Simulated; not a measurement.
Calculated with an electronic-structure code (gas phase, PBE0-D4/def2-TZVP geometries, no zero-point term in ΔE). CCSD(T)/CBS adds triple-zeta CCSD(T) − MP2 to the extrapolated MP2 energy (def2 sets, frozen cores). DFT in def2-TZVPP. For Ge, Se outer-core shells are correlated without core-valence functions, which leaves a few kJ/mol of doubt a bond. Scalar relativity is left out up to krypton. One conformer a species, not always the lowest.

Reaction (redistribution): `FC1([SeH])C[SiH2]1` + `C[O][GeH]([CH3])[SiH3]` → `C[O][GeH]([CH3])[SeH]` + `FC1([SiH3])C[SiH2]1`

```json
{"level": "ωB97X-V", "ΔE (kJ/mol)": "-86.3"}
{"level": "HF/def2-TZVPP", "ΔE (kJ/mol)": "-99.2"}
{"level": "CCSD(T)/def2-TZVPP", "ΔE (kJ/mol)": "-85.8"}
{"level": "CCSD/CBS(def2)", "ΔE (kJ/mol)": "-88.4"}
```

Task: What does CCSD(T)/CBS give? (Estimate.)

Result: Computed: -87.0 kJ/mol. The listed levels differ from it by 0.7, -12.2, 1.2, -1.4 kJ/mol.

Largest T1 diagnostic among the species: 0.013.

In def2-TZVPP, CCSD(T) changes the Hartree–Fock value by +13.4 kJ/mol (the triples alone add +1.4 kJ/mol) and MP2 changes it by +9.2 kJ/mol. From PBE to PBE0 (25 % exact exchange), in def2-TZVPP and without D4, ΔE moves by −6.3 kJ/mol.

CCSD(T)/CBS has its own doubt, a few kJ/mol and more with outer-core shells, so smaller differences from it don't rank the levels.

Wall-clock times of runs on species here: PBE0-D4/def2-TZVP vibrational analysis (3 runs), 3.2 to 4.6 min each. They ran on 2 to 4 threads of Arm Neoverse V2 (where recorded), plus one NVIDIA H100 GPU for one of the runs. Some shared hosts and GPUs; development build.
